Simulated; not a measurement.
Input (r2SCANh/def2-TZVPD):

Input:
```yaml
crystal:
  periodic: [false, false, false]
  atoms:
    - {symbol: S, position_ang: [0.00772624, -0.71426207, 0.01342400]}
    - {symbol: S, position_ang: [1.69691910, 0.37510159, -0.02943034]}
    - {symbol: S, position_ang: [-1.70464534, 0.33916048, 0.01600634]}
basis:
  gaussian:
    orbitals: def2-TZVPD
hamiltonian:
  xc: {name: r2SCANh}
total_charge: -1
magnetization: {spin_polarized: true, initial_magnetization: 1}
output: {forces: true}
```

End of the output:

```
879 factors; their error is unknown
mean field: 0.81 GiB planned
mean field evaluation 1: about -32505.1318 eV, gradient 1.8e1 eV
mean field evaluation 2: about -32498.7062 eV, gradient 3.9e1 eV
mean field evaluation 4: about -32506.9780 eV, gradient 1.5e0 eV
mean field evaluation 8: about -32507.0113 eV, gradient 1.5e-2 eV
mean field evaluation 16: about -32507.0113 eV, gradient 6.4e-5 eV
mean field -32507.01126677 eV, -1194.6106300101 hartree, gradient 6.3e-5 eV, S^2 0.756771; 0 other end points of the search recorded, 0 dependent functions left out
the calculation of the forces begins
reference -32507.01130776 eV, -1194.6106315166 hartree; 25, 24 occupied and 113, 114 virtual orbitals, 879 factors
Total energy: -32507.01130776 eV, -1194.6106315166 hartree
Atom 0 at     0.007726    -0.714262     0.013424 Å, force    -0.005316     0.491399    -0.009235 eV/Å
Atom 1 at     1.696919     0.375102    -0.029430 Å, force    -0.385539    -0.249801     0.009803 eV/Å
Atom 2 at    -1.704645     0.339160     0.016006 Å, force     0.390855    -0.241598    -0.000568 eV/Å
Dipole moment:     0.002387    -0.220640     0.004147 e Å
```

It need not be the lowest isomer of its formula.
